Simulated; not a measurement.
The fermium ion Fm3+, 97 electrons, occupied as [Rn] 5f9 7s2 (not the ground configuration).

Calculated with a radial shooting solver on a logarithmic mesh with Libxc functionals: scalar-relativistic Kohn-Sham, BLYP, spin-polarised, spherical densities, finite nucleus; open shells are filled with parallel spins first (spin-orbit coupling, left out, can overturn this in heavy ions); Fermi nuclear charge, rms radius 5.89 fm (estimated from 0.836 A^(1/3) + 0.57 fm).

Energy parts (eV):
total: -944002.86
kinetic: 1153451.01
electron-nucleus: -2425221.49
Hartree: 342730.52
exchange-correlation: -14962.89

Orbitals (lengths in bohr, moments of r in powers of bohr; r(max) is where P^2 peaks):
[
 {"orbital": "1s up", "occ.": "1", "eigenvalue (eV)": "-142617.2", "r(max)": "0.006920"},
 {"orbital": "1s down", "occ.": "1", "eigenvalue (eV)": "-142617.2", "r(max)": "0.006920"},
 {"orbital": "2s up", "occ.": "1", "eigenvalue (eV)": "-27598.27", "r(max)": "0.04225"},
 {"orbital": "2s down", "occ.": "1", "eigenvalue (eV)": "-27598.24", "r(max)": "0.04225"},
 {"orbital": "2p up", "occ.": "3", "eigenvalue (eV)": "-22196.37", "r(max)": "0.03707"},
 {"orbital": "2p down", "occ.": "3", "eigenvalue (eV)": "-22196.34", "r(max)": "0.03707"},
 {"orbital": "3s up", "occ.": "1", "eigenvalue (eV)": "-7184.737", "r(max)": "0.1203"},
 {"orbital": "3s down", "occ.": "1", "eigenvalue (eV)": "-7183.926", "r(max)": "0.1203"},
 {"orbital": "3p up", "occ.": "3", "eigenvalue (eV)": "-5713.310", "r(max)": "0.1253"},
 {"orbital": "3p down", "occ.": "3", "eigenvalue (eV)": "-5712.445", "r(max)": "0.1253"},
 {"orbital": "3d up", "occ.": "5", "eigenvalue (eV)": "-4596.105", "r(max)": "0.1029"},
 {"orbital": "3d down", "occ.": "5", "eigenvalue (eV)": "-4595.418", "r(max)": "0.1029"},
 {"orbital": "4s up", "occ.": "1", "eigenvalue (eV)": "-1950.222", "r(max)": "0.2669"},
 {"orbital": "4s down", "occ.": "1", "eigenvalue (eV)": "-1949.704", "r(max)": "0.2669"},
 {"orbital": "4p up", "occ.": "3", "eigenvalue (eV)": "-1471.135", "r(max)": "0.2894"},
 {"orbital": "4p down", "occ.": "3", "eigenvalue (eV)": "-1470.706", "r(max)": "0.2895"},
 {"orbital": "4d up", "occ.": "5", "eigenvalue (eV)": "-1045.610", "r(max)": "0.2919"},
 {"orbital": "4d down", "occ.": "5", "eigenvalue (eV)": "-1045.127", "r(max)": "0.2919"},
 {"orbital": "4f up", "occ.": "7", "eigenvalue (eV)": "-615.4419", "r(max)": "0.2495"},
 {"orbital": "4f down", "occ.": "7", "eigenvalue (eV)": "-614.6694", "r(max)": "0.2496"},
 {"orbital": "5s up", "occ.": "1", "eigenvalue (eV)": "-485.0954", "r(max)": "0.5431"},
 {"orbital": "5s down", "occ.": "1", "eigenvalue (eV)": "-482.6747", "r(max)": "0.5424"},
 {"orbital": "5p up", "occ.": "3", "eigenvalue (eV)": "-331.2417", "r(max)": "0.6081"},
 {"orbital": "5p down", "occ.": "3", "eigenvalue (eV)": "-328.1970", "r(max)": "0.6072"},
 {"orbital": "5d up", "occ.": "5", "eigenvalue (eV)": "-184.9820", "r(max)": "0.6769"},
 {"orbital": "5d down", "occ.": "5", "eigenvalue (eV)": "-181.5443", "r(max)": "0.6755"},
 {"orbital": "5f up", "occ.": "7", "eigenvalue (eV)": "-50.1221", "r(max)": "0.8076"},
 {"orbital": "5f down", "occ.": "2", "eigenvalue (eV)": "-46.8506", "r(max)": "0.8074"},
 {"orbital": "6s up", "occ.": "1", "eigenvalue (eV)": "-102.5403", "r(max)": "1.120"},
 {"orbital": "6s down", "occ.": "1", "eigenvalue (eV)": "-99.8381", "r(max)": "1.123"},
 {"orbital": "6p up", "occ.": "3", "eigenvalue (eV)": "-63.5770", "r(max)": "1.337"},
 {"orbital": "6p down", "occ.": "3", "eigenvalue (eV)": "-61.7248", "r(max)": "1.347"},
 {"orbital": "7s up", "occ.": "1", "eigenvalue (eV)": "-28.7262", "r(max)": "2.526"},
 {"orbital": "7s down", "occ.": "1", "eigenvalue (eV)": "-28.3652", "r(max)": "2.553"}
]

The highest occupied level is 7s down at -28.365 eV. The density falls to 0.001 e/bohr^3 at r = 4.16 bohr. Spin moment in Bohr magnetons: 5. The spin density at the nucleus is -4.03 e/bohr^3 (1s 0.08, 2s -4.22, 3s -29.32, 4s 27.46, 5s -94.68, 6s 81.73, 7s 14.93). Summed over all electrons, <r^2> = 58.97 bohr^2, which gives a Langevin (diamagnetic) susceptibility term of -46.7 x 10^-6 cm^3/mol. The electron density at the nucleus is 1.369e+07 e/bohr^3 (large components only).

Time and hardware: the run behind this needed 0.3 s of wall time on one thread (processor not recorded).
